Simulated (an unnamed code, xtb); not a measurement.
Relative energy of two structures of CAlPS

Structure X is a singlet given by its coordinates and structure Y is a singlet given by its coordinates. Both are isolated molecules in the gas phase, relaxed with PBE0-D3(BJ)/pcseg-1.

X (Å):

```xyz
4

C     0.0000    0.0000   -1.0576
Al    0.0000    0.0000    0.8313
P     0.0000    0.0000   -2.6097
S     0.0000    0.0000    2.8360
```

Close contacts (Å): C1–Al2 1.89, C1–P3 1.55, Al2–S4 2.00.

Y (Å):

```xyz
4

C    -1.9418    3.5935   -0.3935
Al   -3.4041    2.8886    1.2125
P    -3.0319    3.0097   -1.4076
S    -1.2029    4.0080    1.0049
```

Close contacts (Å): C1–Al2 2.28, C1–P3 1.60, C1–S4 1.64, Al2–P3 2.65, Al2–S4 2.48.

Task: Estimate E(Y) − E(X) at the level CCSD(T)/def2-TZVPP.

Result: Too close to call at this level: CCSD(T)/def2-TZVPP gives E(Y) − E(X) = −1.16 kJ/mol.

The same difference at several levels:

```csv
level,geometry,E(Y) − E(X) (kJ/mol),departure from the last row (kJ/mol),"job, with rough time for the two"
PBE0-D3(BJ)/pcseg-1,PBE0-D3(BJ)/pcseg-1,−5.12,−3.96,"optimisation, 64 s"
HF/def2-TZVPP,PBE0-D3(BJ)/pcseg-1,+41.59,+42.75,part of the CCSD(T) run
MP2/def2-TZVPP,PBE0-D3(BJ)/pcseg-1,−10.79,−9.63,part of the CCSD(T) run
CCSD(T)/def2-TZVPP,PBE0-D3(BJ)/pcseg-1,−1.16,,"single point, 76 s"
```

The largest departure from CCSD(T)/def2-TZVPP is that of HF/def2-TZVPP, 42.75 kJ/mol. Levels run at GFN2-xTB geometries aren't shown.

With harmonic frequencies from PBE0-D3(BJ)/pcseg-1 (ideal gas, rigid rotor, one conformer each, 298.15 K, 1 atm): on the last row, ΔE + ΔZPE = −1.59, ΔH = −2.96, ΔG = −5.38 kJ/mol.

The correlated steps freeze 16 core orbitals. Codes used: unnamed code; the last row on 1 thread of Intel(R) Xeon(R) Processor @ 2.50GHz (Skylake/Cascade Lake) on a shared host.

Run times: 12 timed runs behind this (inputs of 4 atoms) needed 0.36 to 96 s of wall time each (median 13 s), on one thread of Intel Xeon at 2.5 GHz (Skylake/Cascade Lake). The machines were shared, and the unnamed code was a development build.
